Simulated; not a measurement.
Results of a calculation; reference values are marked as such.
Species: neutral roentgenium. Configuration: [Hg] 5f14 6p5 6d10 7s1 7p1 (a chosen configuration; the ground configuration is not known). Code: a radial shooting solver on a logarithmic mesh with Libxc functionals. Model: Dirac Kohn-Sham, LDA (Slater exchange, Perdew-Wang correlation), spin-unpolarised, spherical densities, point nucleus; open shells are shared between the two j in proportion to 2j + 1.

Unscreened Slater integrals over Kohn-Sham orbitals (hartree). Large and small components are both included.

| integral | value |
|---|---|
| F0(7p3/2,7p3/2) | 0.19674 |
| F2(7p3/2,7p3/2) | 0.10171 |
| F0(7p3/2,7p1/2) | 0.22806 |
| G2(7p3/2,7p1/2) | 0.097522 |
| F0(7p3/2,6d5/2) | 0.25103 |
| F2(7p3/2,6d5/2) | 0.072000 |
| G1(7p3/2,6d5/2) | 0.034375 |
| G3(7p3/2,6d5/2) | 0.025702 |
| F0(7p3/2,7s1/2) | 0.24263 |
| G1(7p3/2,7s1/2) | 0.088446 |
| F0(7p1/2,7p1/2) | 0.28585 |
| F0(7p1/2,6d5/2) | 0.34360 |
| G3(7p1/2,6d5/2) | 0.077161 |
| F0(7p1/2,7s1/2) | 0.31948 |
| G1(7p1/2,7s1/2) | 0.20288 |
| F0(6d5/2,6d5/2) | 0.49793 |
| F2(6d5/2,6d5/2) | 0.26076 |
| F4(6d5/2,6d5/2) | 0.17328 |
| F0(6d5/2,7s1/2) | 0.41440 |
| G2(6d5/2,7s1/2) | 0.15513 |
| F0(7s1/2,7s1/2) | 0.37043 |

The run behind this took 0.26 s of wall time on one thread of AMD EPYC 7R43. The host was shared with other jobs.
